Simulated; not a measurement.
Reactions of C₃H₈FN, SMILES `CN(C)CF`.

Calculated with an electronic-structure code (gas phase, PBE0-D4/def2-TZVP geometries, no zero-point term in ΔE). CCSD(T)/CBS adds triple-zeta CCSD(T) − MP2 to the extrapolated MP2 energy (def2 sets, frozen cores). This one scheme is used for every species, atoms too. For atomizations the MP2-based limit and the directly extrapolated one differ by several kJ/mol either way, and by 10 to 25 for some Ge, Se and Sn compounds, so smaller differences from it don't rank the levels. Functionals use def2-TZVPP. No spin–orbit coupling; open shells (•) take unrestricted orbitals. Spin–orbit coupling would lower the free atoms: a little for C, F. Bonds to Ga, Ge, Se are less sure, by a few kJ/mol each and by 10 to 20 or more in all where they break to atoms, as the def2 sets lack core-valence functions. Scalar relativity is left out up to krypton. One conformer a species, not always the lowest.

```tsv
reaction	ωB97X-V (eV)
`CN(C)CF` + `N=CO` → `N=COCF` + dimethylamine	0.67
`CN(C)CF` → 3 C• + F• + 8 H• + N•	51.19
`CN(C)CF` + `[F][GaH][SeH]` → `[CH3][Ga]([F])[SeH]` + `CNCF`	-0.62
`CN(C)CF` + dimethylamine → `CN(C)CN(C)C` + H–F	-0.03
`CN(C)CF` → `[CH2]` (triplet) + `CNCF`	4.42
`CN(C)CF` → `[CH]F` + dimethylamine	4.11
`CN(C)CF` + `[NH2][GeH2][NH2]` → `C[NH][GeH2][NH2]` + `CNCF`	0.21
`CN(C)CF` + `[OH][Al]([F])[Cl]` → `C[O][Al]([F])[Cl]` + `CNCF`	0.36
`CN(C)CF` + `OCS` → `FCOCS` + dimethylamine	0.20
`CN(C)CF` + `[OH][GeH3]` → `C[O][GeH3]` + `CNCF`	0.32
```

Task: Give the CCSD(T)/CBS values in the same order. (Best estimate.)

Result: The calculation gave: 0.68, 50.99, -0.70, -0.19, 4.30, 4.03, 0.22, 0.42, 0.23, 0.36 eV.

Largest T1 diagnostic: 0.018, for `[CH]F`.

Wall times of runs on species here (2 to 21 atoms): PBE0-D4/def2-TZVPP single point (19 runs), 0.15 to 5.5 s each on 2 to 4 threads, plus one NVIDIA H100 GPU for one of the runs; PBE0-D4/def2-TZVP vibrational analysis (18 runs), 1.2 s to 2.8 min each on 2 to 4 threads, plus one NVIDIA H100 GPU for one of the runs. They ran on various AMD EPYC, Arm Neoverse and Intel Xeon processors (where recorded). Some hosts and some GPUs were shared, and the program was a development build.
